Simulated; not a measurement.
Ionisation ladder of californium, from Cf88+ to Cf97+. Each ion is in the ground configuration listed by NIST, and IE = E(next ion) - E(this ion), with E = 0 for the bare nucleus. Calculated with a radial shooting solver on a logarithmic mesh with Libxc functionals: scalar-relativistic Kohn-Sham, LDA (Slater exchange, VWN5 correlation), spin-polarised, spherical densities, finite nucleus; open shells are filled with parallel spins first (spin-orbit coupling, left out, can overturn this in heavy ions); Fermi nuclear charge, rms radius 5.84 fm (estimated from 0.836 A^(1/3) + 0.57 fm).

| species | configuration | E (hartree) | IE, Delta-SCF (eV) | -e(HOMO) (eV) | HOMO | <r> HOMO (bohr) | IE, NIST (eV) | kind | error (eV) |
|---|---|---|---|---|---|---|---|---|---|
| Cf88+ | [Ne] | -20973.5386 | 30368 | 30153 | 2p | 0.0485 | 29000 | theory | +1368.0 |
| Cf89+ | [He] 2s2 2p5 | -19857.5343 | 30834 | 30620 | 2p down | 0.0483 | 29500 | theory | +1334.0 |
| Cf90+ | [He] 2s2 2p4 | -18724.4045 | 31291 | 31082 | 2p down | 0.0481 | 30000 | theory | +1290.9 |
| Cf91+ | [He] 2s2 2p3 | -17574.4869 | 31906 | 31681 | 2p up | 0.0478 | 30500 | theory | +1405.6 |
| Cf92+ | [He] 2s2 2p2 | -16401.9770 | 32382 | 32159 | 2p up | 0.0475 | 36500 | theory | -4117.6 |
| Cf93+ | [He] 2s2 2p1 | -15211.9446 | 32850 | 32631 | 2p up | 0.0473 | 37100 | theory | -4250.3 |
| Cf94+ | [He] 2s2 | -14004.7395 | 38036 | 37854 | 2s | 0.0504 | 37900 | theory | +136.5 |
| Cf95+ | [He] 2s1 | -12606.9251 | 38536 | 38348 | 2s up | 0.0502 | 38444 | theory | +92.2 |
| Cf96+ | [He] | -11190.7628 | 151194 | 150440 | 1s | 0.0123 | 150593 | theory | +601.1 |
| Cf97+ | 1s1 | -5634.4828 | 153322 | 152564 | 1s up | 0.0123 | 153124 | theory | +198.1 |

Reference values: NIST Atomic Spectra Database (exp. = measured, semi-emp. = semi-empirical, theory = theoretical value adopted there). Errors are taken from the NIST values before rounding. The ionisation energy per charge of the ion left behind rises most, in proportion, at Cf96+ ([He]), from 401.41 to 1558.7 eV. Open shells are spherical and high-spin; term and fine-structure splittings are not resolved. Spin-orbit splitting is averaged out at the scalar-relativistic level.

Run times: 10 timed runs behind this needed 0.03 to 0.09 s of wall time each (median 0.07 s), on one thread (processor not recorded).
